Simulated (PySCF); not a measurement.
All values below come from B3LYP-D3(BJ)/def2-SVP run with PySCF. Isolated molecules, 0 K electronic values unless said otherwise. B3LYP has the VWN-RPA correlation part, as in Gaussian.  In the def2 sets, heavy atoms carry core potentials.

Reference species: Sb4O6 (neutral, multiplicity 1).

```json
{
 "dipole_moment": "0.00 D",
 "LUMO": "-1.67 eV",
 "HOMO–LUMO gap": "5.61 eV"
}
```

After one change: the dipole moment is nearly the same; the LUMO falls by 3.25 eV; the HOMO–LUMO gap decreases by 3.16 eV.

### Question
What was changed between the two runs? The new species is one of these.
A) Sc4O6
B) B4O6
C) P4O6
D) In4O6

### Answer
D, In4O6
